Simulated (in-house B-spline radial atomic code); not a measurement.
The outermost shell (largest non-relativistic mean radius) with and without relativity; Dirac values are averaged over j. Computed with a radial B-spline atomic code at the basis-set limit: non-relativistic Hartree-Fock and Dirac-Hartree-Fock, averages of the configuration (point nuclei without relativity, finite nuclei with it).

For ions that NIST doesn't list, the configuration is carried over from the isoelectronic series.

| ion | configuration | outermost shell | radius non-relativistic (bohr) | radius Dirac (bohr) | radius change (%) | level non-relativistic (eV) | level Dirac (eV) | spin-orbit splitting (eV) |
| --- | --- | --- | --- | --- | --- | --- | --- | --- |
| B+ | [He] 2s2 | 2s | 1.7982 | 1.7976 | -0.031842 | -23.778 | -23.785 | - |
| N+ | [He] 2s2 2p2 | 2p | 1.256 | 1.2559 | -0.0057334 | -29.167 | -29.161 | 0.021861 |
| Ce+ | [Xe] 4f1 5d2 | 5d | 2.7888 | 2.8734 | 3.0326 | -10.688 | -10.27 | 0.13596 |
| Er+ | [Xe] 4f12 6s1 | 6s | 4.1052 | 3.8489 | -6.242 | -10.360 | -11.061 | - |
| Yb+ | [Xe] 4f14 6s1 | 6s | 4.0346 | 3.7617 | -6.765 | -10.538 | -11.315 | - |
| Db+ | [Rn] 5f14 6d2 7s2 | 7s | 3.6822 | 3.0106 | -18.24 | -12.017 | -15.317 | - |
| Sg+ | [Rn] 5f14 6d3 7s2 | ? | ? | ? | ? | ? | ? | ? |
| Bh+ | [Rn] 5f14 6d4 7s2 | ? | ? | ? | ? | ? | ? | ? |
| Lv+ | [Rn] 5f14 6d10 7s2 7p3 | 7p | 2.9952 | 2.7876 | -6.9289 | -15.263 | -16.56 | 8.4458 |

(1) Fill in the row of Sg+.

(2) Fill in the row of Bh+.

## Answers

(1) outermost shell: 7s; radius non-relativistic (bohr): 3.5783; radius Dirac (bohr): 2.8863; radius change (%): -19.339; level non-relativistic (eV): -12.412; level Dirac (eV): -16.24.

(2) outermost shell: 7s; radius non-relativistic (bohr): 3.4868; radius Dirac (bohr): 2.7757; radius change (%): -20.394; level non-relativistic (eV): -12.774; level Dirac (eV): -17.138.

Cost: 18 timed runs behind this needed 0.02 to 3.5 s of wall time each (median 0.32 s), on one thread (processor not recorded).
